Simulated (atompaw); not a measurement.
## Pseudopotential generation for osmium (Os): PAW (atompaw), PBE, scalar-relativistic.

atompaw 4.2.0.5 was run on this input:

```
Os 76
GGA-PBE scalarrelativistic loggrid 2001 logderivrange -9 5 351
6 6 5 4 0 0
6 0 1
6 1 0
5 2 6
0 0 0
c
c
c
c
v
v
c
c
c
v
v
c
c
v
c
2
2.20 1.70 1.90 1.65
n
n
y
-0.55
n
modrrkj vanderbiltortho sinc
3 0 troulliermartins
1.25
1.90
1.55
2.20
2.20
2.20
PWSCFOUT
UPFDX 0.0125d0 UPFXMIN -7.d0 UPFZMESH 76.d0
END
```

Command:

```bash
atompaw < Os.input > Os.log
```

The program printed (summary file):

```
[... start of the log left out ...]
   Valence                  :     -831.92428060018540

 PAW parameters:
       lmax =            2
         rc =    2.2111181458640043
        irc =         1477
   rc_shape =    1.7044667605570127
    rc_vloc =    1.9018554669875338
    rc_core =    1.6584074923034959
   Vloc: Norm-conserving Troullier-Martins with l= 3;e=   0.0000E+00
   Projector type: modified RKKJ projectors + Vanderbilt ortho.
   Sinc^2 compensation charge shape zeroed at   1.7045E+00

 Number of basis functions     6
 No.   n  nodes  l      Energy         Cp coeff         Occ
  1    5    4    0   -0.7320556E+01 -0.3374137E+01  0.2000000E+01
  2    6    5    0   -0.9658860E+00 -0.3059980E+02  0.1000000E+01
  3    5    3    1   -0.4330411E+01 -0.9149294E+00  0.6000000E+01
  4    6    4    1   -0.5217368E+00 -0.2228198E+02  0.0000000E+00
  5    5    2    2   -0.1039191E+01 -0.3239886E+01  0.6000000E+01
  6  999    3    2   -0.5500000E+00 -0.2765644E-01  0.0000000E+00

 Eigenvalues of overlap operator (in the basis of projectors):
    1       -1.27410514E+02
    2       -4.48466706E+01
    3        7.37066624E-01
    4        7.51248697E-01
    5        2.16823301E+00
    6        6.03314102E+02

The overlap operator has at least one negative eigenvalue!
It might be not positive definite...
Program is stopping.
This probably means that your projectors are too similar
or that your PAW basis is incomplete.
Advice: try to change your input parameters (f.i. : reference energies).
```

The run stopped because the overlap operator built from these waves and projectors is not positive definite.

The run took about 42 s on one core of a shared server CPU.
